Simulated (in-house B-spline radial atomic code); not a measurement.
Ionising At XXI (At20+) with different functionals

Computed with a radial B-spline atomic code at the basis-set limit: scalar-relativistic (spin-free X2C) Hamiltonian, Fermi nucleus of rms radius 5.53912 fm, spin-polarised at highest spin, spherical fractional occupations for the functionals. The ionisation energy is the difference of two self-consistent energies, [Kr] 4d10 4f14 5s2 5p3 → [Kr] 4d10 4f14 5s2 5p2, without Breit or QED terms; ε is the level of the shell that loses the electron (its least bound occupied spin orbital). There is no spin-orbit coupling in this Hamiltonian.

Hybrids are left out here: with spherical fractional occupations of an open shell their exact exchange keeps a self-interaction that integer-occupation calculations don't have.

```
method      rung  ΔSCF (eV)  -ε(5p) (eV)
  RPBE       GGA          ?            ?
  OLYP       GGA     537.77       524.05
  PW91       GGA          ?            ?
r2SCAN  meta-GGA     538.24       524.74
  SCAN  meta-GGA     538.05       524.75
```

**Question.** What does PW91 give?

**Answer.** ΔSCF 536.93 eV, and -ε(5p) = 523.09 eV.

**Question.** What does RPBE give?

**Answer.** ΔSCF 536.56 eV, and -ε(5p) = 522.80 eV.

**Question.** How do they compare with the NIST value?

**Answer.** NIST lists 540 eV ± 30 (tabulated theory, ground level to ground level). Errors run from -3.44 to -1.76 eV; all lie within about twice that uncertainty, so the table can't rank the methods.

Cost: 5 timed runs behind this took 0.31 to 0.5 s of wall time each (median 0.31 s), on one thread (processor not recorded).
